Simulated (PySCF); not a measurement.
# Two-photon absorption: SMILES c1(O)ccc(C(F)(F)F)cc1, C7H5F3O

Molfile (atoms numbered from 1):
```
C7H5F3O
     RDKit          3D

 16 16  0  0  0  0  0  0  0  0999 V2000
   -3.1218    0.4401   -0.5143 O   0  0  0  0  0  0  0  0  0  0  0  0
   -1.8096    0.2482   -0.2916 C   0  0  0  0  0  0  0  0  0  0  0  0
   -0.9713    1.3681   -0.3255 C   0  0  0  0  0  0  0  0  0  0  0  0
    0.3908    1.2207   -0.1030 C   0  0  0  0  0  0  0  0  0  0  0  0
    0.9350   -0.0387    0.1571 C   0  0  0  0  0  0  0  0  0  0  0  0
    2.4106   -0.2158    0.3513 C   0  0  0  0  0  0  0  0  0  0  0  0
    3.0188    0.9348    0.6547 F   0  0  0  0  0  0  0  0  0  0  0  0
    3.0035   -0.6930   -0.7523 F   0  0  0  0  0  0  0  0  0  0  0  0
    2.6771   -1.0860    1.3333 F   0  0  0  0  0  0  0  0  0  0  0  0
    0.0981   -1.1546    0.1957 C   0  0  0  0  0  0  0  0  0  0  0  0
   -1.2658   -1.0149   -0.0276 C   0  0  0  0  0  0  0  0  0  0  0  0
   -3.5847   -0.4032   -0.4637 H   0  0  0  0  0  0  0  0  0  0  0  0
   -1.4110    2.3463   -0.5267 H   0  0  0  0  0  0  0  0  0  0  0  0
    1.0425    2.0959   -0.1257 H   0  0  0  0  0  0  0  0  0  0  0  0
    0.5147   -2.1413    0.4085 H   0  0  0  0  0  0  0  0  0  0  0  0
   -1.9183   -1.8924    0.0061 H   0  0  0  0  0  0  0  0  0  0  0  0
  1  2  1  0
  2  3  1  0
  3  4  2  0
  4  5  1  0
  5  6  1  0
  6  7  1  0
  6  8  1  0
  6  9  1  0
  5 10  2  0
 10 11  1  0
 11  2  2  0
  1 12  1  0
  3 13  1  0
  4 14  1  0
 10 15  1  0
 11 16  1  0
M  END
```

Theory: TDDFT CAM-B3LYP/aug-cc-pVDZ excited states, vertical, gas phase (PySCF 2.14.0). Geometry: PBE0-D3(BJ)/def2-SVP.

Singlets 2 and 3, 7 and 8 lie within 0.01 eV of each other, so their separate moments and overlaps can depend on how they mix.

Question: How strongly do the lowest singlets absorb one photon, and two photons of half the energy?

Answer: δ for parallel linear polarisation; σ at the peak of a Lorentzian of half width 0.1 eV, single beam; Ω is circular over linear.
```csv
state,E (eV),f,photon λ (nm),δ (au),σ (GM),Ω,main
S1,5.16,0.018,480,0.67,0.01,1.38,"HOMO→LUMO+1 0.75, HOMO−1→LUMO+2 0.21"
S2,5.81,0.006,427,3.95,0.05,0.94,HOMO→LUMO 0.83
S3,5.82,0.085,426,42.1,0.52,0.79,"HOMO→LUMO+2 0.71, HOMO−1→LUMO+1 0.19"
S4,6.59,0.001,376,14.5,0.23,1.49,HOMO→LUMO+3 0.83
S5,6.75,0.389,367,1.91,0.03,0.78,"HOMO−1→LUMO+2 0.72, HOMO→LUMO+1 0.21"
S6,6.76,0.001,367,42.7,0.71,1.50,"HOMO→LUMO+4 0.58, HOMO−1→LUMO 0.29"
```

Among these, the strongest one-photon state is S5, the strongest two-photon state S6, with a dipole change of 7.5 D (relaxed, norm of the difference vector).

The PySCF run behind this (16 atoms in its input) took 2.2 min on one thread of Arm Neoverse V1. The host was shared, so the time is rough.
